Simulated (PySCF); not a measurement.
The PySCF input:
```python
from pyscf import gto, scf, mcscf
import numpy

mol = gto.Mole()
mol.atom = '''
    C    -0.003579   -0.003884   -0.437017
    C     0.008959    0.009723    1.094095
    F     0.003499    1.239912   -0.856209
    F     1.068177   -0.640323   -0.848217
    F    -1.092436   -0.622119   -0.830686
    N     0.018274    0.019832    2.231530
    H     0.026637    0.028908    3.252825
'''
mol.basis = 'sto-3g'
mol.charge = 1
mol.spin = 0
mol.verbose = 4
mol.build()

mf = scf.RHF(mol)
mf.kernel()
mc = mcscf.CASSCF(mf, 6, 4)
mc.fix_spin_(ss=0.0)
mc = mc.newton()
mc.kernel()
occ = numpy.linalg.eigvalsh(mc.fcisolver.make_rdm1(mc.ci, mc.ncas, mc.nelecas))[::-1]
ss = mc.fcisolver.spin_square(mc.ci, mc.ncas, mc.nelecas)[0]
print('natural occupations', occ.round(4), ' <S^2>', round(ss, 4))
```

What is the computed nuclear repulsion energy (CASSCF(4,6)/STO-3G (PySCF))?

241.7269 Eh

What is the computed total energy (CASSCF(4,6)/STO-3G)?

-422.9863 Eh. This is the solution reached from the default frontier orbitals; the active space wasn't chosen by hand, and a lower CASSCF solution may exist.

Give the SCF-reference Mulliken (on the basis functions themselves) charges in atom order at the level CASSCF(4,6)/STO-3G.

C1 0.57, C2 0.38, F3 -0.08, F4 -0.08, F5 -0.08, N6 -0.15, H7 0.42

What SCF-reference HOMO-LUMO gap does CASSCF(4,6)/STO-3G give?

18.44 eV

What natural occupations of the active orbitals does CASSCF(4,6)/STO-3G give?

1.98, 1.97, 0.02, 0.02, 0.00, 0.00. Unrounded, the two nearly full orbitals differ slightly, though the two C≡N π bonds of this nearly threefold-symmetric ion are equivalent. So these occupations belong to the solution that this start reached, not to a balanced π active space.

Predict the number of basis functions from CASSCF(4,6)/STO-3G.

31
